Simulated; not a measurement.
Reactions of C2H8Si2 (`C=C[SiH2][SiH3]`).

Gas-phase electronic energies from the program, PBE0-D4/def2-TZVP geometries. CCSD(T)/CBS adds triple-zeta CCSD(T) − MP2 to the extrapolated MP2 energy (def2 sets, frozen cores). This one scheme is used for every species. Double bonds are as drawn, so ΔE can hold a change between cis and trans. Functionals use def2-TZVPP. For Se outer-core shells are correlated without core-valence functions, which leaves a few kJ/mol of doubt a bond. Scalar relativity is left out up to krypton. One conformer a species, not always the lowest.

| reaction | r2SCAN-D4 (kJ/mol) | CCSD(T)/CBS(def2) (kJ/mol) |
| --- | --- | --- |
| `C=C[SiH2][SiH3]` + `NBCl` → `NB[SiH2][SiH3]` + `C=CCl` | 149 | 154 |
| `C=C[SiH2][SiH3]` + `NC/N=C/S` → `C=C[SiH2]CN` + `[SiH3]/N=C\S` | -56 | -57 |
| `C=C[SiH2][SiH3]` + `OC(O)[SiH3]` → `OC([SiH3])O[SiH3]` + `C=C[SiH3]` | -76 | -82 |
| `C=C[SiH2][SiH3]` + `F[SiH](F)[SeH]` → `C=C[SiH2][SiH](F)F` + `[SiH3][SeH]` | 18 | 16 |
| `C=C[SiH2][SiH3]` + `OCC[SiH2]O` → `O[SiH2]CC[SiH3]` + `C=C[SiH2]O` | -144 | -152 |
| `C=C[SiH2][SiH3]` + `N[Si@H](F)S[Si@@H](N)O` → `C=C[SiH2][SiH2]O` + `N[SiH2]S[SiH](N)F` | 44 | 40 |
| `C=C[SiH2][SiH3]` + `OBF` → `FBO[SiH2][SiH3]` + ethylene | -78 | -80 |
| `C=C[SiH2][SiH3]` + `C[SiH2]O` → `C=CO[SiH2]C` + disilane | 50 | 60 |
| `C=C[SiH2][SiH3]` + NH₃ → `C=C[SiH2]N` + SiH₄ | -42 | -47 |
| `C=C[SiH2][SiH3]` + `O[Si](O)(O)S` → `C=CS[Si](O)(O)O` + disilane | 34 | 41 |

Largest T1 diagnostic: 0.015, for `[SiH3]/N=C\S`.

Wall-clock times of runs on species here (4 to 15 atoms): PBE0-D4/def2-TZVPP single point (30 runs), 0.45 to 23 s each on 2 to 4 threads, plus one NVIDIA H100 GPU for 6 of the runs; PBE0-D4/def2-TZVP vibrational analysis (20 runs), 7.5 s to 6.5 min each on 2 to 4 threads, plus one NVIDIA H100 GPU for one of the runs. They ran on various AMD EPYC, Arm Neoverse and Intel Xeon processors (where recorded). Some hosts and some GPUs were shared, so the times are rough. The program was a development build.
